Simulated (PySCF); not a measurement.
## Trend along the halogens: MCl molecules

CCSD(T) with triple-zeta basis sets in PySCF, for the lowest determinant that a PBE0 search found; no spin–orbit coupling. De refers to high-spin ground-configuration atoms.

| M | basis | reference, frozen orbitals | state (unpaired electrons) | Re (Å) | ωe (cm⁻¹) | De (eV) |
| --- | --- | --- | --- | --- | --- | --- |
| F | x2c-TZVPPall | RHF, 6 | singlet (closed shell) | 1.639 | 774 | 2.45 |
| Cl | def2-TZVPP | RHF, 10 | singlet (closed shell) | 2.009 | 546 | 2.30 |
| Br | x2c-TZVPPall | RHF, 14 | singlet (closed shell) | 2.154 | 437 | 2.18 |
| I | def2-TZVPP | RHF, 9 | singlet (closed shell) | 2.331 | 385 | 2.17 |
| At | def2-TZVPP | RHF, 9 | singlet (closed shell) | 2.426 | 356 | 2.14 |

The shortest bond is that of ClF (1.639 Å), the longest that of AtCl (2.426 Å).

The rows differ in basis set, which adds steps of its own.

Down a group the atoms grow and get heavier, so bonds lengthen and wavenumbers fall; this series shows no clear exception.

Correlated steps freeze the inner cores (6 to 14 orbitals); shallow outer-core shells are correlated. These are scalar-relativistic numbers at best; spin–orbit coupling would shift them, the dissociation energy most. Where the molecule has an RHF reference, its open-shell atoms are computed with UHF.
